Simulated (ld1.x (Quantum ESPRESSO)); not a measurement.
# neodymium: TM pseudisation with LDA (PZ), scalar-relativistic reference atom.

Input for ld1.x (Quantum ESPRESSO) 7.5:

```
&input
   title='Nd', zed=60., rel=1, dft='PZ', iswitch=3,
   config='[Xe] 4f4 5d0 6s0 6p0',
   nld=4, rlderiv=3.15, eminld=-6.0, emaxld=5.0, deld=0.02
 /
 &inputp
   pseudotype=2, tm=.true., lloc=-1, rcloc=2.20,
   nlcc=.false.,
   file_pseudopw='Nd.UPF', file_wfcaegen='ae.wfc', file_wfcncgen='nc.wfc', file_beta='beta', file_chi='chi'
 /
4
5S  1  0   2.00   0.00  2.30  2.30  0.0
5P  2  1   6.00   0.00  2.15  2.15  0.0
5D  3  2   0.00   0.00  2.90  2.90  0.0
4F  4  3   4.00   0.00  1.45  1.45  0.0
 &test
   configts(1)='4f4 5s2 5p6 5d0 6s0 6p0'
 /
```

Command:

```bash
ld1.x < Nd.in > Nd.out
```

Resulting log (shortened: banner, matrices, multipoles, cross overlaps and the repeated all-electron block are left out):

```
Program LD1 v.7.5
     --------------------------- All-electron run ----------------------------

     Nd
     scalar relativistic calculation

     atomic number is 60.00
     dft =PZ   lsd =0 sic =0 latt =0  beta=0.20 tr2=1.0E-14
     Exchange-correlation= PZ
                           (   1   1   0   0   0   0   0)
     mesh =1257 r(mesh) = 100.04854 a.u. xmin = -7.00 dx = 0.01250
     1 Ry =  13.60569312 eV, c = 137.03599908

     n l     nl                  e(Ry)          e(Ha)          e(eV)
     1 0     1S 1( 2.00)     -3187.8925     -1593.9463    -43373.4874
     2 0     2S 1( 2.00)      -516.4961      -258.2480     -7027.2868
     2 1     2P 1( 6.00)      -462.0344      -231.0172     -6286.2978
     3 0     3S 1( 2.00)      -112.7558       -56.3779     -1534.1203
     3 1     3P 1( 6.00)       -95.5793       -47.7897     -1300.4228
     4 0     4S 1( 2.00)       -23.1485       -11.5742      -314.9509
     4 1     4P 1( 6.00)       -17.5195        -8.7597      -238.3646
     3 2     3D 1(10.00)       -71.6926       -35.8463      -975.4277
     5 0     5S 1( 2.00)        -3.9429        -1.9715       -53.6461
     5 1     5P 1( 6.00)        -2.5836        -1.2918       -35.1514
     4 2     4D 1(10.00)        -9.5174        -4.7587      -129.4906
     4 3     4F 1( 4.00)        -1.0920        -0.5460       -14.8577
     5 2     5D 1( 0.00)        -1.0080        -0.5040       -13.7144
     6 0     6S 1( 0.00)        -0.9857        -0.4928       -13.4110
     6 1     6P 1( 0.00)        -0.6983        -0.3491        -9.5006

     final scf error:  3.7E-15 reached in  29 iterations

     Etot =  -19232.949367 Ry,   -9616.474684 Ha, -261677.606943 eV

     Ekin =   20466.121917 Ry,   10233.060959 Ha,  278455.774222 eV
     Encl =  -46671.400132 Ry,  -23335.700066 Ha, -634996.747812 eV
     Eh   =    7402.185964 Ry,    3701.092982 Ha,  100711.870659 eV
     Exc  =    -429.857116 Ry,    -214.928558 Ha,   -5848.504012 eV

     normalization and overlap integrals

     s(1S/1S) =  1.000000  <r> =   0.0236  <r2> =    0.0008  r(max) =   0.0151
     s(2S/2S) =  1.000000  <r> =   0.1010  <r2> =    0.0120  r(max) =   0.0857
     s(2P/2P) =  1.000000  <r> =   0.0888  <r2> =    0.0096  r(max) =   0.0693
     s(3S/3S) =  1.000000  <r> =   0.2667  <r2> =    0.0812  r(max) =   0.2449
     s(3P/3P) =  1.000000  <r> =   0.2647  <r2> =    0.0812  r(max) =   0.2389
     s(4S/4S) =  1.000000  <r> =   0.6077  <r2> =    0.4169  r(max) =   0.5659
     s(4P/4P) =  1.000000  <r> =   0.6436  <r2> =    0.4713  r(max) =   0.5875
     s(3D/3D) =  1.000000  <r> =   0.2418  <r2> =    0.0689  r(max) =   0.1956
     s(5S/5S) =  1.000000  <r> =   1.4687  <r2> =    2.4262  r(max) =   1.3240
     s(5P/5P) =  1.000000  <r> =   1.7138  <r2> =    3.3282  r(max) =   1.5003
     s(4D/4D) =  1.000000  <r> =   0.7077  <r2> =    0.5816  r(max) =   0.6176
     s(4F/4F) =  1.000000  <r> =   1.0815  <r2> =    1.5837  r(max) =   0.6657
     s(5D/5D) =  1.000000  <r> =   2.5788  <r2> =    7.7003  r(max) =   2.1026
     s(6S/6S) =  1.000000  <r> =   3.6104  <r2> =   14.5624  r(max) =   3.2975
     s(6P/6P) =  1.000000  <r> =   4.4051  <r2> =   21.7603  r(max) =   3.9775

     ------------------------ End of All-electron run ------------------------

     --------------------- Generating NC pseudopotential ---------------------

      Generating local potential from pseudized AE potential:
      Matching radius rcloc =   2.2000

      Local pseudo, rcloc= 2.183 Estimated cut-off energy=     4.93 Ry

      Wfc   5S  rcut= 2.295  Using Troullier-Martins method

      Wfc   5P  rcut= 2.129  Using Troullier-Martins method

      Wfc   5D  rcut= 2.874  Using Troullier-Martins method

      Wfc   4F  rcut= 1.463  Using Troullier-Martins method

     ------------------- End of pseudopotential generation -------------------

     Computing logarithmic derivative in   3.15638
     Computing logarithmic derivative in   3.15638
     Computing the partial wave expansion
     R is outside the sphere for l=    0 j= 0.00
     R is outside the sphere for l=    1 j= 0.00
     R is outside the sphere for l=    2 j= 0.00
     R is outside the sphere for l=    3 j= 0.00

     ---------------------- Testing the pseudopotential ----------------------

     Nd
     scalar relativistic calculation

     atomic number is 60.00   valence charge is 14.00
     dft =PZ   lsd =0 sic =0 latt =0  beta=0.20 tr2=1.0E-14
     mesh =1257 r(mesh) = 100.04854 xmin = -7.00 dx = 0.01250

     n l     nl             e AE (Ry)        e PS (Ry)    De AE-PS (Ry)
     4 3     4F   1( 4.00)       -1.09202       -1.09201       -0.00001
     1 0     5S   1( 2.00)       -3.94292       -3.94292       -0.00000
     2 1     5P   1( 6.00)       -2.58358       -2.58359        0.00001
     3 2     5D   1( 0.00)       -1.00799       -1.00799        0.00000
     2 0     6S   1( 0.00)       -0.98569       -0.99806        0.01237  !
     3 1     6P   1( 0.00)       -0.69828       -0.69831        0.00002

     eps = 4.8E-16  iter =  6

     Etot =  -19232.949367 Ry,   -9616.474684 Ha, -261677.606943 eV
     Etotps =  -112.164622 Ry,     -56.082311 Ha,   -1526.077426 eV

     Ekin =      95.955081 Ry,      47.977540 Ha,    1305.535382 eV
     Encl =    -231.852858 Ry,    -115.926429 Ha,   -3154.518830 eV
     Ehrt =      88.424979 Ry,      44.212489 Ha,    1203.083127 eV
     Ecxc =     -12.937720 Ry,      -6.468860 Ha,    -176.026650 eV
     Epseu=     -51.754104 Ry,     -25.877052 Ha,    -704.150456 eV

     ---------------------- End of pseudopotential test ----------------------
```

Generation and configuration tests took about 5 s on one core of a shared server CPU.

Transferability test of the new file with ld1.x, input:

```
&input
   title='Nd', zed=60., rel=1, dft='PZ', iswitch=2,
   config='[Xe] 4f4 5d0 6s0 6p0'
 /
 &test
   file_pseudo='Nd.UPF', nconf=10,
   configts(1)='4f4 5s2 5p6 5d0 6s0 6p0',
   configts(2)='4f4 5s2 5p6 5d0 6s2 6p0',
   configts(3)='4f4 5s2 5p6 5d0 6s1 6p0',
   configts(4)='4f3 5s2 5p6 5d0 6s0 6p0',
   configts(5)='4f4 5s2 5p6 5d0 6s0 6p1',
   configts(6)='4f3 5s2 5p6 5d1 6s2 6p0',
   configts(7)='4f3 5s2 5p6 5d1 6s1 6p0',
   configts(8)='4f4 5s2 5p6 5d0 6s1 6p1',
   configts(9)='4f4 5s2 5p6 5d0 6s0 6p0', lsdts(9)=1,
   configts(10)='4f4 5s2 5p6 5d0 6s2 6p0', lsdts(10)=1
 /
```

```bash
ld1.x < Nd.test.in > Nd.test.out
```

Pseudopotential blocks of its output, shortened (energy terms left out; the distinct warnings before each block abridged to one line each):

```
     ---------------------- Testing the pseudopotential ----------------------

     n l     nl             e AE (Ry)        e PS (Ry)    De AE-PS (Ry)
     4 3     4F   1( 4.00)       -1.09202       -1.09201       -0.00001
     1 0     5S   1( 2.00)       -3.94292       -3.94292       -0.00000
     2 1     5P   1( 6.00)       -2.58358       -2.58359        0.00001
     3 2     5D   1( 0.00)       -1.00799       -1.00799        0.00000
     2 0     6S   1( 0.00)       -0.98569       -0.99806        0.01237  !
     3 1     6P   1( 0.00)       -0.69828       -0.69831        0.00002

     eps = 9.4E-15  iter =  7

     Etot =  -19232.949367 Ry,   -9616.474684 Ha, -261677.606944 eV
     Etotps =  -112.164624 Ry,     -56.082312 Ha,   -1526.077449 eV

     ---------------------- End of pseudopotential test ----------------------

          ---------------------- Testing the pseudopotential ----------------------

     n l     nl             e AE (Ry)        e PS (Ry)    De AE-PS (Ry)
     4 3     4F   1( 4.00)       -0.14239       -0.12681       -0.01558  !
     1 0     5S   1( 2.00)       -2.98189       -2.97281       -0.00909  !
     2 1     5P   1( 6.00)       -1.62875       -1.62040       -0.00834  !
     3 2     5D   1( 0.00)       -0.15137       -0.14619       -0.00519  !
     2 0     6S   1( 2.00)       -0.26747       -0.26929        0.00182
     3 1     6P   1( 0.00)       -0.09400       -0.09144       -0.00256

     eps = 1.2E-16  iter = 12

     Etot =  -19234.197787 Ry,   -9617.098894 Ha, -261694.592563 eV
     Etotps =  -113.424704 Ry,     -56.712352 Ha,   -1543.221714 eV
     dEtot_ae =      -1.248420 Ry
     dEtot_ps =      -1.260080 Ry,   Delta E=       0.011660 Ry

     ---------------------- End of pseudopotential test ----------------------

          ---------------------- Testing the pseudopotential ----------------------

     n l     nl             e AE (Ry)        e PS (Ry)    De AE-PS (Ry)
     4 3     4F   1( 4.00)       -0.58179       -0.57083       -0.01096  !
     1 0     5S   1( 2.00)       -3.42648       -3.41993       -0.00655  !
     2 1     5P   1( 6.00)       -2.07173       -2.06601       -0.00572  !
     3 2     5D   1( 0.00)       -0.55383       -0.55008       -0.00375
     2 0     6S   1( 1.00)       -0.62143       -0.62649        0.00507  !
     3 1     6P   1( 0.00)       -0.39541       -0.39297       -0.00244

     eps = 3.7E-15  iter =  9

     Etot =  -19233.757083 Ry,   -9616.878542 Ha, -261688.596476 eV
     Etotps =  -112.980560 Ry,     -56.490280 Ha,   -1537.178830 eV
     dEtot_ae =      -0.807716 Ry
     dEtot_ps =      -0.815936 Ry,   Delta E=       0.008221 Ry

     ---------------------- End of pseudopotential test ----------------------

          ---------------------- Testing the pseudopotential ----------------------

     n l     nl             e AE (Ry)        e PS (Ry)    De AE-PS (Ry)
     4 3     4F   1( 3.00)       -2.28690       -2.27277       -0.01413  !
     1 0     5S   1( 2.00)       -4.97437       -4.99721        0.02284  !
     2 1     5P   1( 6.00)       -3.54520       -3.54513       -0.00007
     3 2     5D   1( 0.00)       -1.78477       -1.77909       -0.00568  !
     2 0     6S   1( 0.00)       -1.56841       -1.60803        0.03961  !
     3 1     6P   1( 0.00)       -1.20105       -1.20237        0.00131

     eps = 1.1E-15  iter = 18

     Etot =  -19231.276637 Ry,   -9615.638318 Ha, -261654.848280 eV
     Etotps =  -110.499151 Ry,     -55.249575 Ha,   -1503.417533 eV
     dEtot_ae =       1.672731 Ry
     dEtot_ps =       1.665473 Ry,   Delta E=       0.007258 Ry

     ---------------------- End of pseudopotential test ----------------------

          ---------------------- Testing the pseudopotential ----------------------

     n l     nl             e AE (Ry)        e PS (Ry)    De AE-PS (Ry)
     4 3     4F   1( 4.00)       -0.66471       -0.66423       -0.00048
     1 0     5S   1( 2.00)       -3.51205       -3.51239        0.00034
     2 1     5P   1( 6.00)       -2.15527       -2.15524       -0.00003
     3 2     5D   1( 0.00)       -0.61858       -0.61850       -0.00007
     2 0     6S   1( 0.00)       -0.66839       -0.67698        0.00859  !
     3 1     6P   1( 1.00)       -0.43965       -0.43963       -0.00002

     eps = 8.6E-15  iter = 12

     Etot =  -19233.530254 Ry,   -9616.765127 Ha, -261685.510308 eV
     Etotps =  -112.745707 Ry,     -56.372853 Ha,   -1533.983486 eV
     dEtot_ae =      -0.580887 Ry
     dEtot_ps =      -0.581083 Ry,   Delta E=       0.000196 Ry

     ---------------------- End of pseudopotential test ----------------------

          ---------------------- Testing the pseudopotential ----------------------

     n l     nl             e AE (Ry)        e PS (Ry)    De AE-PS (Ry)
     4 3     4F   1( 3.00)       -0.52341       -0.48481       -0.03860  !
     1 0     5S   1( 2.00)       -3.22119       -3.22468        0.00348
     2 1     5P   1( 6.00)       -1.81928       -1.80285       -0.01643  !
     3 2     5D   1( 1.00)       -0.22511       -0.21063       -0.01448  !
     2 0     6S   1( 2.00)       -0.29504       -0.30086        0.00582  !
     3 1     6P   1( 0.00)       -0.10329       -0.09868       -0.00460

     eps = 7.7E-16  iter = 15

     Etot =  -19234.058425 Ry,   -9617.029213 Ha, -261692.696443 eV
     Etotps =  -113.303767 Ry,     -56.651884 Ha,   -1541.576287 eV
     dEtot_ae =      -1.109058 Ry
     dEtot_ps =      -1.139144 Ry,   Delta E=       0.030086 Ry

     ---------------------- End of pseudopotential test ----------------------

          ---------------------- Testing the pseudopotential ----------------------

     n l     nl             e AE (Ry)        e PS (Ry)    De AE-PS (Ry)
     4 3     4F   1( 3.00)       -0.97490       -0.94759       -0.02731  !
     1 0     5S   1( 2.00)       -3.67270       -3.68427        0.01157  !
     2 1     5P   1( 6.00)       -2.26914       -2.25918       -0.00996  !
     3 2     5D   1( 1.00)       -0.64546       -0.63416       -0.01130  !
     2 0     6S   1( 1.00)       -0.66353       -0.67629        0.01276  !
     3 1     6P   1( 0.00)       -0.42010       -0.41634       -0.00376

     eps = 7.7E-15  iter = 11

     Etot =  -19233.582931 Ry,   -9616.791466 Ha, -261686.227018 eV
     Etotps =  -112.819190 Ry,     -56.409595 Ha,   -1534.983272 eV
     dEtot_ae =      -0.633564 Ry
     dEtot_ps =      -0.654566 Ry,   Delta E=       0.021002 Ry

     ---------------------- End of pseudopotential test ----------------------

          ---------------------- Testing the pseudopotential ----------------------

     n l     nl             e AE (Ry)        e PS (Ry)    De AE-PS (Ry)
     4 3     4F   1( 4.00)       -0.23057       -0.22176       -0.00881  !
     1 0     5S   1( 2.00)       -3.07328       -3.06863       -0.00466
     2 1     5P   1( 6.00)       -1.71897       -1.71458       -0.00439
     3 2     5D   1( 0.00)       -0.22076       -0.21809       -0.00267
     2 0     6S   1( 1.00)       -0.31868       -0.32319        0.00451
     3 1     6P   1( 1.00)       -0.13486       -0.13378       -0.00109

     eps = 7.3E-15  iter = 12

     Etot =  -19234.019544 Ry,   -9617.009772 Ha, -261692.167443 eV
     Etotps =  -113.241468 Ry,     -56.620734 Ha,   -1540.728661 eV
     dEtot_ae =      -1.070177 Ry
     dEtot_ps =      -1.076844 Ry,   Delta E=       0.006667 Ry

     ---------------------- End of pseudopotential test ----------------------

          ---------------------- Testing the pseudopotential ----------------------

     n l     nl             e AE (Ry)        e PS (Ry)    De AE-PS (Ry)
     4 3     4F   1( 4.00)       -1.15299       -1.25246        0.09947  !
     1 0     5S   1( 1.00)       -3.98980       -4.02232        0.03252  !
     2 1     5P   1( 3.00)       -2.62033       -2.63050        0.01017  !
     3 2     5D   1( 0.00)       -1.02509       -1.02103       -0.00406
     2 0     6S   1( 0.00)       -0.99334       -1.00968        0.01634  !
     3 1     6P   1( 0.00)       -0.70274       -0.70108       -0.00166
     4 3     4F   2( 0.00)       -0.97990       -0.70231       -0.27759  !
     1 0     5S   2( 1.00)       -3.86544       -3.74724       -0.11820  !
     2 1     5P   2( 3.00)       -2.52366       -2.47153       -0.05212  !
     3 2     5D   2( 0.00)       -0.97999       -0.97252       -0.00748  !
     2 0     6S   2( 0.00)       -0.97023       -0.95755       -0.01269  !
     3 1     6P   2( 0.00)       -0.68659       -0.67683       -0.00975  !

     eps = 7.4E-15  iter = 13

     Etot =  -19233.123234 Ry,   -9616.561617 Ha, -261679.972520 eV
     Etotps =  -112.700802 Ry,     -56.350401 Ha,   -1533.372529 eV
     dEtot_ae =      -0.173867 Ry
     dEtot_ps =      -0.536178 Ry,   Delta E=       0.362312 Ry

     ---------------------- End of pseudopotential test ----------------------

          Warning: n=4, l=3 expected 0 nodes, found 1
     ---------------------- Testing the pseudopotential ----------------------

     n l     nl             e AE (Ry)        e PS (Ry)    De AE-PS (Ry)
     4 3     4F   1( 4.00)       -0.19649       -0.27426        0.07777  !
     1 0     5S   1( 1.00)       -3.02496       -3.04654        0.02158  !
     2 1     5P   1( 3.00)       -1.66241       -1.66454        0.00213
     3 2     5D   1( 0.00)       -0.16316       -0.15742       -0.00574  !
     2 0     6S   1( 1.00)       -0.27238       -0.27892        0.00653  !
     3 1     6P   1( 0.00)       -0.09620       -0.09527       -0.00093
     4 3     4F   2( 0.00)       -0.02906       -0.00872       -0.02034  !
     1 0     5S   2( 1.00)       -2.90186       -2.77510       -0.12676  !
     2 1     5P   2( 3.00)       -1.56730       -1.50808       -0.05921  !
     3 2     5D   2( 0.00)       -0.13183       -0.12420       -0.00763  !
     2 0     6S   2( 1.00)       -0.25924       -0.25003       -0.00921  !
     3 1     6P   2( 0.00)       -0.09079       -0.08753       -0.00325

     eps = 6.1E-15  iter = 20

     Etot =  -19234.366944 Ry,   -9617.183472 Ha, -261696.894053 eV
     Etotps =  -113.943985 Ry,     -56.971992 Ha,   -1550.286889 eV
     dEtot_ae =      -1.417576 Ry
     dEtot_ps =      -1.779361 Ry,   Delta E=       0.361785 Ry

     ---------------------- End of pseudopotential test ----------------------
```
